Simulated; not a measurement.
Consider the substitution at a C–Si bond: `C[SiH2][O][GeH3]` + `[F][Sn][SH]` → `C[S][Sn][F]` + `[SiH3][O][GeH3]`.

Program: an electronic-structure code. Geometries: PBE0-D4/def2-TZVP. ΔE: electronic, gas phase. CBS: MP2 limit from def2 TZ/QZ plus the TZ coupled-cluster correction, frozen cores. DFT in def2-TZVPP. B3LYP here is the variant with VWN-RPA as its local correlation; programs differ in this. HSE06 is defined as in plane-wave codes. def2 core potentials past Kr. For Ge, Sn outer-core shells are correlated without core-valence functions, which leaves a few kJ/mol of doubt a bond. Scalar relativity is left out up to krypton. Each species was taken in one conformer, which may not be the lowest.

(1) Is it downhill or uphill in electronic energy at CCSD(T)/CBS, and by how much? (An estimate is asked.)

(2) What do these levels give: LDA (SPW92), revPBE-D4, PBE0-D4, B3LYP-D4, r2SCAN0-D4, BHLYP-D4, ωB97M-V, PBE-QIDH, B3LYP, HSE06, RPA@PBE/def2-TZVPP, MP2/CBS(def2)? (Estimate.)

Largest T1 diagnostic among the species: 0.016.

## Answers

(1) The calculation gave: Uphill: ΔE = +62.2 kJ/mol.

(2) Computed: LDA (SPW92) 61.8, revPBE-D4 57.7, PBE0-D4 62.6, B3LYP-D4 59.4, r2SCAN0-D4 65.9, BHLYP-D4 61.6, ωB97M-V 65.9, PBE-QIDH 64.3, B3LYP 61.2, HSE06 63.3, RPA@PBE/def2-TZVPP 58.8, MP2/CBS(def2) 62.1 kJ/mol.

From PBE to PBE0 (25 % exact exchange), in def2-TZVPP and without D4, ΔE moves by +3.1 kJ/mol. Leaving LDA and LC-ωPBE aside and taking each functional with its dispersion term where it has one, the values, not all of them listed here, spread over 11.8 kJ/mol, from BLYP-D4 to B97M-V.

Wall times of runs on species here (4 to 12 atoms): LC-wPBE/def2-TZVPP single point, 0.55 s on 4 threads; PBE0-D4/def2-TZVPP single point (4 runs), 0.5 to 3.9 s each on 2 to 4 threads; B97M-V/def2-TZVPP single point (4 runs), 1.2 to 13 s each on 2 to 4 threads; PBE0-D4/def2-TZVP vibrational analysis (4 runs), 10 s to 2.5 min each on 2 to 4 threads. They ran on AMD EPYC 9R45 or Arm Neoverse V2 (where recorded). Some hosts were shared with other jobs. The program was a development build.
